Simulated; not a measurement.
Numerical settings for neutral polonium, [Hg] 6p4. All-electron calculation, non-relativistic Kohn-Sham, SCAN, spin-polarised, spherical densities, point nucleus; open shells are filled with parallel spins first (spin-orbit coupling, left out, can overturn this in heavy ions); meta-GGA in the generalised Kohn-Sham scheme; relativity is left out, which matters for an element this heavy. Program: a radial shooting solver on a logarithmic mesh with Libxc functionals. The defaults (mesh step 0.008 in ln r, mesh end at 40 bohr or more with all orbitals vanishing there, Anderson mixing 0.5 over 9 steps, residual threshold near 1e-9 with the energy settled to 1e-9 hartree or 1e-11 of itself, here a cap of 67 iterations) give E = -20681.791 hartree and 6p at -5.052 eV in 35 iterations. Run on one thread of a shared host, so times are rough (Arm Neoverse N1): 0.72 s of CPU time, 0.72 s wall, 35 iterations on 2728 mesh points. Changes against that run (0 stands for a change within the tolerance of the run):

setting                     iterations  converged  E (mhartree)  e(6p) (meV)  CPU (s)
mesh step in ln r 0.02              67         no        -0.632        -3.94     0.65
mesh step in ln r 0.03              24        yes         -27.2        +12.1     0.19
mesh step in ln r 0.2                4         no      diverged            -     0.02
residual threshold 1e-05            30        yes      -0.00168      +0.0275     0.65
residual threshold 0.1              12        yes        +0.267        +2.14     0.32
mixing 0.05                         67         no             0      +0.0042      1.3
linear mixing, mixing 0.05          67         no        +0.433         -109      1.4
linear mixing, mixing 0.8           50        yes             0            0      1.1
mixing history 20                   38        yes             0            0     0.84
iteration cap 3                      3         no         +6.46         +101      0.1

Settings that end as converged yet miss the energy by more than 1 mhartree: mesh step in ln r 0.03 (-0.0272 hartree). A mesh that ends early acts as a hard wall.
